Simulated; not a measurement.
Results of a calculation; reference values are marked as such.
Ra, 88 electrons, occupied as [Rn] 7s1 6f1 (not the ground configuration). Code: a radial shooting solver on a logarithmic mesh with Libxc functionals. Model: scalar-relativistic Kohn-Sham, SCAN, spin-polarised, spherical densities, finite nucleus; open shells are filled with parallel spins first (spin-orbit coupling, left out, can overturn this in heavy ions); meta-GGA in the generalised Kohn-Sham scheme; Fermi nuclear charge, rms radius 5.7211 fm.

Radial electron density D(r) = 4 pi r^2 rho(r):

```
   r/bohr * D(r) (the largest magnitude, 171, reaches the edge; | marks zero)
0.0008282 |   *
 0.001004 |     *
 0.001216 |      *
 0.001462 |        *
 0.001771 |           *
 0.002146 |              *
 0.002579 |                 *
 0.003125 |                     *
 0.003787 |                          *
 0.004588 |                              *
 0.005515 |                                  *
 0.006683 |                                     *
 0.008097 |                                       *
 0.009733 |                                       *
  0.01179 |                                      *
  0.01429 |                                    *
  0.01718 |                                   *
  0.02081 |                                   *
  0.02522 |                                       *
  0.03031 |                                            *
  0.03673 |                                                   *
   0.0445 |                                                      *
  0.05349 |                                                    *
  0.06481 |                                              *
  0.07853 |                                          *
   0.0944 |                                             *
   0.1144 |                                                  *
   0.1386 |                                                  *
   0.1666 |                                         *
   0.2019 |                                *
   0.2446 |                               *
   0.2963 |                                   *
   0.3562 |                                  *
   0.4316 |                        *
    0.523 |              *
   0.6286 |           *
   0.7617 |         *
   0.9229 |       *
    1.109 |    *
    1.344 |  *
    1.629 | *
    1.958 | *
    2.372 |*
    2.874 |*
    3.455 *
    4.186 *
    5.072 *
    6.097 *
    7.387 *
    8.951 *
    10.76 *
    13.04 *
     15.8 *
    19.14 *
    23.01 *
    27.88 *
    33.78 *
     40.6 *
    49.19 *
```

D(r) has 5 maxima, at r = 0.00935, 0.0449, 0.126, 0.313, 30.4 bohr, and minima at 0.0185, 0.0798, 0.224 bohr, inside which lie 1.85, 10.90, 30.09 electrons.

The calculation behind this needed 1.2 s of wall time on one thread (processor not recorded).
